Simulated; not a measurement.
`C[Se]BCl` + H₂ → `C[SeH]` + `BCl` at 500 K and 1 bar (hydrogenolysis of the Se–B bond).

Isolated molecules relaxed with PBE0-D4/def2-TZVP; ΔE leaves out vibrations. CCSD(T)/CBS adds triple-zeta CCSD(T) − MP2 to the extrapolated MP2 energy (def2 sets, frozen cores). This one scheme is used for every species. For Se outer-core shells are correlated without core-valence functions, which leaves a few kJ/mol of doubt a bond. Scalar relativity is left out up to krypton. One conformer a species, not always the lowest.

```
   species  CCSD(T)/CBS energy (Eh)  H − E (kJ/mol)  S (J/(mol·K))
`C[Se]BCl`              -2925.79549           174.4          387.6
        H₂                 -1.17544            41.0          145.5
  `C[SeH]`              -2441.15625           142.1          299.3
     `BCl`               -485.78909            75.1          258.0
```

H − E and S are ideal-gas, rigid-rotor, harmonic terms from PBE0-D4/def2-TZVP, for one conformer and one mirror image of each species. For small species the MP2-based limit differs from directly extrapolated CCSD(T) by up to some mEh (0.8 for H₂); such offsets cancel only in part. 1 Eh = 2625.50 kJ/mol, R = 8.31446 J/(mol·K).

Problem. By hand: ΔE, ΔH, ΔS and ΔG.

Solution. ΔE = (-2441.15625) + (-485.78909) − (-2925.79549) − (-1.17544) = 0.02559 Eh = 67.2 kJ/mol. Δ(H − E) = 142.1 + 75.1 − 174.4 − 41.0 = 1.8, so ΔH = 69.0 kJ/mol. ΔS = 299.3 + 258.0 − 387.6 − 145.5 = 24.2 J/(mol·K). ΔG = 69.0 − 500 × (24.2)/1000 = 56.9 kJ/mol.

Problem. By hand: the equilibrium constant, and the temperature at which ΔG would vanish if ΔH and ΔS stayed fixed.

Solution. log₁₀ K = −ΔG/(RT ln 10) = -5.9. ΔG = 0 at ΔH/ΔS = 2851 K, far beyond where these terms or the molecules hold.

ΔH outweighs TΔS. A doubt of 5 kJ/mol in ΔE shifts log₁₀ K by 0.5 here. Other conformers and mirror images would add mixing entropy, several J/(mol·K) or more a flexible species. These are equilibria of isolated gas molecules and say nothing of rates. Largest T1 diagnostic: 0.012 (customary marks: 0.02 for closed shells, 0.045 for open ones).

Wall times of runs on species here (2 to 8 atoms): PBE0-D4/def2-TZVP relaxation (4 runs), 0.15 to 76 s each; PBE0-D4/def2-TZVP vibrational analysis (4 runs), 0.15 to 91 s each. They ran on 2 to 4 threads of Arm Neoverse V1 (where recorded). Some hosts were shared with other jobs. The program was a development build.
